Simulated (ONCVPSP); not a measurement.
# What one change does to a pseudopotential (lawrencium, ONCV)

- Element: lawrencium (Lr)
- Generator: ONCVPSP 4.0.1
- Type: optimised norm-conserving Vanderbilt (ONCV)
- Functional: PBE
- Relativity: scalar-relativistic
- Frozen core: [Xe] 4f14 5d10
- Valence charge: 25
- Reference configuration: 5f14 6s2 6p6 7s2 7p1
- Partial waves: 6s+7s: rc 1.65 bohr, ncon 4, nbas 8, qcut 6.6 1/bohr, 2 projectors; 6p+7p: rc 2.05 bohr, ncon 3, nbas 6, qcut 7.4 1/bohr, 2 projectors; d scattering state at 0.33 Ha: rc 1.55 bohr, ncon 4, nbas 8, qcut 6.6 1/bohr, 3 projectors, debl 2 Ha; 5f: rc 1.40 bohr, ncon 3, nbas 7, qcut 10 1/bohr, 2 projectors, debl 1.5 Ha
- Local potential: polynomial inside 1.10 bohr (lpopt 5, dvloc0 1 Ha)
- Core correction: polynomial model core, fcfact 0.7

In the d channel the program set the typed energies aside and used 0.050, 2.050, 4.050 Ha.

Change: f: rc 1.66.

Cutoffs: the cutoffs (Ha) at which the residual kinetic energy of the hardest occupied pseudo-wave falls to 1 and 0.1 mHa per electron; they do not see the model core or the augmentation charge, which bear on the density cutoff. Errors are all-electron minus pseudo energies relative to the spin-unpolarised reference configuration.

Task: How do hardness, ghosts and transferability respond?

Result: The potential gets softer (48 Ha and 116 Ha → 42 Ha and 46 Ha); both files keep a bound ghost (d, s); of the 3 tests that both files solve, the error grows in 1 and shrinks in 0 by more than 15 % and 0.3 meV (median size 11.3 → 11.3 meV). A larger radius leaves more room for a smooth pseudo-wave, so fewer plane waves are needed.

```csv
quantity,base,changed
"cutoff, loose",48 Ha,42 Ha
"cutoff, tight",116 Ha,46 Ha
loose cutoff by channel,"s 18 Ha, p 17 Ha, f 48 Ha","s 18 Ha, p 17 Ha, f 42 Ha"
bound ghosts,"s, d","s, d"
GHOST(+) flags under 300 eV,p at 45.9 eV,p at 45.9 eV
tests with a reliable result,3 of 4,3 of 4
"error for 5f14 6s2 6p6 7s2 7p0, meV [ΔE 3.86 eV]",-2.5,-2.5
"error for 5f14 6s2 6p6 7s1 7p0, meV [ΔE 18.68 eV]",-11,-11
"error for 5f13 6s2 6p6 6d1 7s2 7p1, meV [ΔE 13.46 eV]",+96,+192
s: phases at 1.68 bohr within 0.05 rad from the reference energy up to (Ha; the scan ends near 5),to the end of the scan,to the end of the scan
p: phases at 2.08 bohr within 0.05 rad from the reference energy up to (Ha; the scan ends near 5),1.5,1.5
d: phases at 1.57 bohr within 0.05 rad from the reference energy up to (Ha; the scan ends near 5),to the end of the scan,to the end of the scan
"rms error of d²Exc/dni dnj with the model core, mHa",1.07,1.38
```

Base: The cutoffs count occupied waves only; projector 3 of the d channel, the hardest unoccupied one, needs 146 Ha at the loose tolerance. Changed file: The cutoffs count occupied waves only; projector 3 of the d channel, the hardest unoccupied one, needs 146 Ha at the loose tolerance. A true bound ghost makes a file unfit for plane-wave use even where its test errors are small: the radial tests pick states by their node count and pass the ghost by.

Two timed runs behind this needed 6.2 s of wall time each, on one thread (processor not recorded).
